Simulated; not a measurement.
The numbers below are computed, except where a source is named.
The actinium ion Ac2+, configuration [Rn] 7s1.

Code: a radial shooting solver on a logarithmic mesh with Libxc functionals. Model: non-relativistic Kohn-Sham, MS2 meta-GGA, spin-polarised, spherical densities, point nucleus; open shells are filled with parallel spins first (spin-orbit coupling, left out, can overturn this in heavy ions); meta-GGA in the generalised Kohn-Sham scheme; relativity is left out, which matters for an element this heavy.

Energy parts (eV):
part                       energy
total                  -645567.46
kinetic                 645432.02
electron-nucleus      -1530606.79
Hartree                 250781.84
exchange-correlation    -11174.54

Orbitals (lengths in bohr, moments of r in powers of bohr; r(90%) holds 90 % of the orbital's charge):
| orbital | occ. | eigenvalue (eV) | r(90%) |
|---|---|---|---|
| 1s up | 1 | -93818.55 | 0.0302 |
| 1s down | 1 | -93818.55 | 0.0302 |
| 2s up | 1 | -16162.43 | 0.109 |
| 2s down | 1 | -16162.42 | 0.109 |
| 2p up | 3 | -15610.00 | 0.0969 |
| 2p down | 3 | -15609.99 | 0.0969 |
| 3s up | 1 | -4031.864 | 0.259 |
| 3s down | 1 | -4031.855 | 0.259 |
| 3p up | 3 | -3764.488 | 0.251 |
| 3p down | 3 | -3764.480 | 0.251 |
| 3d up | 5 | -3268.970 | 0.226 |
| 3d down | 5 | -3268.963 | 0.226 |
| 4s up | 1 | -1005.601 | 0.543 |
| 4s down | 1 | -1005.595 | 0.543 |
| 4p up | 3 | -883.5745 | 0.550 |
| 4p down | 3 | -883.5678 | 0.550 |
| 4d up | 5 | -658.1209 | 0.562 |
| 4d down | 5 | -658.1125 | 0.562 |
| 4f up | 7 | -348.6182 | 0.577 |
| 4f down | 7 | -348.6072 | 0.577 |
| 5s down | 1 | -226.3939 | 1.13 |
| 5s up | 1 | -226.3701 | 1.13 |
| 5p down | 3 | -180.7698 | 1.19 |
| 5p up | 3 | -180.7588 | 1.19 |
| 5d up | 5 | -102.3452 | 1.38 |
| 5d down | 5 | -102.3089 | 1.38 |
| 6s down | 1 | -46.7221 | 2.54 |
| 6s up | 1 | -46.6268 | 2.53 |
| 6p down | 3 | -34.0634 | 2.83 |
| 6p up | 3 | -34.0489 | 2.85 |
| 7s up | 1 | -13.5928 | 5.74 |

The highest occupied level is 7s up at -13.593 eV. The electron density at the nucleus is 5.083e+05 e/bohr^3. The spin density at the nucleus is 12.29 e/bohr^3 (1s 0.03, 2s 0.03, 3s 0.02, 4s 0.01, 5s 0.06, 6s 0.68, 7s 11.45). The density falls to 0.001 e/bohr^3 at r = 4.74 bohr. Summed over all electrons, <r^2> = 74.61 bohr^2, which gives a Langevin (diamagnetic) susceptibility term of -59.1 x 10^-6 cm^3/mol. Spin moment in Bohr magnetons: 1. For comparison, the ionisation energy in NIST's Atomic Spectra Database is 17.44 eV (semi-empirical). In exact Kohn-Sham theory the highest level is minus the ionisation energy, but local and semilocal functionals leave it too shallow, through self-interaction and a potential that decays too fast; potentials with the right tail come closer.

The calculation behind this needed 0.49 s (wall time) on one thread of Intel Xeon Platinum 8259CL. The host was shared with other jobs.
